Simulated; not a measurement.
Results of a calculation; reference values are marked as such.
Es49+, configuration [Kr] 4d10 4f4 (the NIST ground configuration). Level of theory: scalar-relativistic Kohn-Sham, LDA (Slater exchange, VWN5 correlation), spin-polarised, spherical densities, finite nucleus; open shells are filled with parallel spins first (spin-orbit coupling, left out, can overturn this in heavy ions); Fermi nuclear charge, rms radius 5.85 fm (estimated from 0.836 A^(1/3) + 0.57 fm) (a radial shooting solver on a logarithmic mesh with Libxc functionals).

Normalised radial functions P(r) = r R(r), r in bohr:

```
   r/bohr * 4s up (the largest magnitude, 2.29, reaches the edge; | marks zero)
0.0005739                             |  *
 0.000647                             |   *
0.0007295                             |   *
0.0008225                             |   *
0.0009274                             |   *
 0.001046                             |    *
 0.001179                             |    *
 0.001319                             |    *
 0.001487                             |     *
 0.001676                             |     *
  0.00189                             |     *
 0.002131                             |      *
 0.002403                             |      *
 0.002709                             |      *
 0.003055                             |       *
 0.003444                             |       *
 0.003883                             |       *
 0.004378                             |       *
 0.004936                             |       *
 0.005566                             |       *
 0.006275                             |      *
 0.007075                             |      *
 0.007978                             |     *
 0.008923                             |    *
  0.01006                             |   *
  0.01134                             | *
  0.01279                             |*
  0.01442                            *|
  0.01626                          *  |
  0.01833                        *    |
  0.02067                      *      |
   0.0233                    *        |
  0.02628                   *         |
  0.02963                  *          |
   0.0334                 *           |
  0.03766                  *          |
  0.04246                    *        |
  0.04788                       *     |
  0.05398                           * |
  0.06038                             | *
  0.06808                             |      *
  0.07676                             |           *
  0.08654                             |              *
  0.09758                             |                *
     0.11                             |               *
    0.124                             |           *
   0.1399                             |     *
   0.1577                           * |
   0.1778                  *          |
   0.2005          *                  |
    0.226     *                       |
   0.2548  *                          |
   0.2873   *                         |
    0.324      *                      |
   0.3653           *                 |
   0.4086                *            |
   0.4606                     *       |
   0.5194                        *    |
   0.5856                           * |
   0.6603                            *|
   0.7444                             *
   0.8394                             *
   0.9464                             *
```

4s up: eigenvalue -3884.7 eV, 3 radial nodes at r = 0.0135, 0.0571, 0.153 bohr, <r> = 0.272 bohr, 90 % of the charge inside 0.387 bohr.

The run behind this took 0.21 s of wall time on one thread (processor not recorded).
